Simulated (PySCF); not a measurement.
These are M06-2X/def2-TZVP run with PySCF 2.14.0 values and carry that method's errors.

```python
import json, numpy as np
from pyscf import gto, dft
from fastk import lowrank_exchange
atoms = """
B     -0.001002     0.347355    -0.000001
H     -1.064966    -0.174945     0.000004
H      1.065790    -0.169147    -0.000003
"""
def scf(charge, spin, dm0=None):
    mol = gto.M(atom=atoms, basis='def2-tzvp', ecp={}, charge=charge, spin=spin, verbose=4, max_memory=3780)
    mf = dft.KS(mol, xc='m062x').density_fit(auxbasis="def2-universal-jkfit")
    mf.grids.level = 4
    mf.conv_tol = 1e-8
    mf.max_cycle = 60
    mf.kernel(dm0)
    if not mf.converged:
        mf = mf.newton().run(mf.mo_coeff, mf.mo_occ).undo_soscf()
    return mf
mf = scf(0, 1)
lowrank_exchange(mf)  # same exchange matrices as the stock routine, built faster for response steps
mo, _, stable, _ = mf.stability(return_status=True)
if not stable:
    mf.kernel(mf.make_rdm1(mo, mf.mo_occ))
e, occ = np.ravel(mf.mo_energy), np.ravel(mf.mo_occ)
ev = 27.211386245988
occupied, empty = np.sort(e[occ > 0]) * ev, np.sort(e[occ == 0]) * ev
print("highest occupied levels (eV):", np.round(occupied[-6:], 3))
print("lowest empty levels (eV):", np.round(empty[:6], 3))
res = dict(converged=bool(mf.converged), energy=mf.e_tot, dispersion=float(mf.get_dispersion()) if mf.do_disp() else 0.0, nlc=bool(mf.do_nlc()), nao=mf.mol.nao, cycles=mf.cycles,
           occupied=occupied[-8:].tolist(), empty=empty[:8].tolist(), dipole=mf.dip_moment().tolist(), s2=float(mf.spin_square()[0]),
           mulliken=mf.mulliken_pop(verbose=3)[1].tolist(), meta_lowdin=mf.mulliken_meta(verbose=3)[1].tolist())
res["spin_pop"] = mf.mulliken_spin_pop(verbose=3)[1].tolist()
json.dump(res, open("result.json", "w"))
```

Output (fastk is a local helper that only speeds up exchange builds; the second block of atomic charges is the meta-Löwdin one):

```
nuclear repulsion = 4.7130386619915
number of shells = 19
number of NR pGTOs = 62
number of NR cGTOs = 43
basis = def2-tzvp
ecp = {}

******** <class 'pyscf.df.df_jk.DFUKS'> ********
method = DFUKS
initial guess = minao
damping factor = 0
level_shift factor = 0
DIIS = <class 'pyscf.scf.diis.CDIIS'>
diis_start_cycle = 1
diis_space = 8
diis_damp = 0
SCF conv_tol = 1e-08
SCF conv_tol_grad = None
SCF max_cycles = 60
direct_scf = False
number electrons alpha = 4  beta = 3
XC library pyscf.dft.libxc version 7.1.2
    S. Lehtola, C. Steigemann, M. J. T. Oliveira, and M. A. L. Marques,  SoftwareX 7, 1–5 (2018)
XC functionals = m062x
    Y. Zhao and D. G. Truhlar,  Theor. Chem. Acc. 120, 215 (2008)
    Y. Zhao and D. G. Truhlar,  Theor. Chem. Acc. 120, 215 (2008)
radial grids:
    Treutler-Ahlrichs [JCP 102, 346 (1995); DOI:10.1063/1.469408] (M4) radial grids

becke partition: Becke, JCP 88, 2547 (1988); DOI:10.1063/1.454033
grids dens level: 4
symmetrized grids: False
small_rho_cutoff = 0
tot grids = 59520
******** <class 'pyscf.df.df.DF'> ********
auxbasis = def2-universal-jkfit
init E= -25.7609787292538
  alpha nocc = 4  HOMO = -0.130082963547785  LUMO = -0.0855640856898425
  beta  nocc = 3  HOMO = -0.38905482258941  LUMO = -0.130082963547787

WARN: HOMO -0.130082963547785 >= LUMO -0.130082963547787

cycle= 1 E= -25.9123510160104  delta_E= -0.151  |g|= 0.0844  |ddm|= 0.762
  alpha nocc = 4  HOMO = -0.264095935068958  LUMO = -0.0502968836347231
  beta  nocc = 3  HOMO = -0.441933813435931  LUMO = -0.0609480958142322
  HOMO = -0.264095935069  LUMO = -0.0609480958142  gap/eV = 5.52793
cycle= 2 E= -25.9210904913989  delta_E= -0.00874  |g|= 0.028  |ddm|= 0.147
  alpha nocc = 4  HOMO = -0.252969447639233  LUMO = -0.0354749009249709
  beta  nocc = 3  HOMO = -0.427576764828189  LUMO = -0.0545227880617336
  HOMO = -0.252969447639  LUMO = -0.0545227880617  gap/eV = 5.40001
cycle= 3 E= -25.9219873998046  delta_E= -0.000897  |g|= 0.00931  |ddm|= 0.0427
  alpha nocc = 4  HOMO = -0.258707777208372  LUMO = -0.038792489522077
  beta  nocc = 3  HOMO = -0.43029897105127  LUMO = -0.0643224056680012
  HOMO = -0.258707777208  LUMO = -0.064322405668  gap/eV = 5.28950
cycle= 4 E= -25.9220928401974  delta_E= -0.000105  |g|= 0.00253  |ddm|= 0.0172
  alpha nocc = 4  HOMO = -0.258485704978742  LUMO = -0.0390023196800851
  beta  nocc = 3  HOMO = -0.429926835516591  LUMO = -0.0669303161202439
  HOMO = -0.258485704979  LUMO = -0.0669303161202  gap/eV = 5.21249
cycle= 5 E= -25.9220995431915  delta_E= -6.7e-06  |g|= 0.00104  |ddm|= 0.00516
  alpha nocc = 4  HOMO = -0.258599540833913  LUMO = -0.0388665365097385
  beta  nocc = 3  HOMO = -0.429880260683111  LUMO = -0.0658641890230456
  HOMO = -0.258599540834  LUMO = -0.065864189023  gap/eV = 5.24460
cycle= 6 E= -25.9221003308097  delta_E= -7.88e-07  |g|= 0.000236  |ddm|= 0.000999
  alpha nocc = 4  HOMO = -0.258633174310154  LUMO = -0.0388658279401053
  beta  nocc = 3  HOMO = -0.429824280796259  LUMO = -0.0661756417409389
  HOMO = -0.25863317431  LUMO = -0.0661756417409  gap/eV = 5.23704
cycle= 7 E= -25.9221004057801  delta_E= -7.5e-08  |g|= 6.8e-05  |ddm|= 0.00061
  alpha nocc = 4  HOMO = -0.25862953014796  LUMO = -0.03884884105398
  beta  nocc = 3  HOMO = -0.42982805805512  LUMO = -0.0660555759874804
  HOMO = -0.258629530148  LUMO = -0.0660555759875  gap/eV = 5.24020
cycle= 8 E= -25.922100410208  delta_E= -4.43e-09  |g|= 1.41e-05  |ddm|= 0.000102
  alpha nocc = 4  HOMO = -0.258629356193145  LUMO = -0.0388506594428275
  beta  nocc = 3  HOMO = -0.429829852535589  LUMO = -0.066071936830399
  HOMO = -0.258629356193  LUMO = -0.0660719368304  gap/eV = 5.23975
Extra cycle  E= -25.9221004104617  delta_E= -2.54e-10  |g|= 6.39e-06  |ddm|= 2.63e-05
converged SCF energy = -25.9221004104617  <S^2> = 0.75134105  2S+1 = 2.0013406
uhf_internal: lowest eigs of H = [0.09102341 0.39727082 0.44455531]
<class 'pyscf.df.df_jk.DFUKS'> wavefunction is stable in the internal stability analysis
highest occupied levels (eV): [-192.622  -15.811  -15.045  -11.957  -11.696   -7.038]
lowest empty levels (eV): [-1.798 -1.322 -1.057  1.876  2.729  2.74 ]
Dipole moment(X, Y, Z, Debye):  0.00127, -0.46392,  0.00000
 ** Mulliken atomic charges   ( Nelec_alpha | Nelec_beta ) **
charge of  0B =     -0.09528  (     3.03890      2.05638 )
charge of  1H =      0.04764  (     0.48055      0.47181 )
charge of  2H =      0.04764  (     0.48055      0.47181 )
 ** Mulliken pop alpha/beta on meta-lowdin orthogonal AOs **
 ** Mulliken atomic charges   ( Nelec_alpha | Nelec_beta ) **
charge of  0B =     -0.05732  (     3.02814      2.02918 )
charge of  1H =      0.02866  (     0.48593      0.48541 )
charge of  2H =      0.02866  (     0.48593      0.48541 )
 ** Mulliken Spin Density (per atom)  **
spin density of  0 B =      0.98251
spin density of  1 H =      0.00874
spin density of  2 H =      0.00874
```

Cost: about 30 core-seconds (a rough figure).
